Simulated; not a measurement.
Q: The oganesson ion Og4+ is in [Rn] 5f14 6d10 7s2 7p2. Calculated with a radial shooting solver on a logarithmic mesh with Libxc functionals: non-relativistic Kohn-Sham, PBE, spin-polarised, spherical densities, point nucleus. Open shells are filled with parallel spins first. One electron is removed from 7s, 7p, 6d, 6p in turn, with full relaxation. Which removal costs least, and what does each cost?

A: 7p 45.026 eV; 7s 52.941 eV; 6d 90.443 eV; 6p 146.13 eV. The 7p electron leaves first.

Run times: 5 timed runs behind this needed 0.39 s of wall time each, on one thread (processor not recorded).
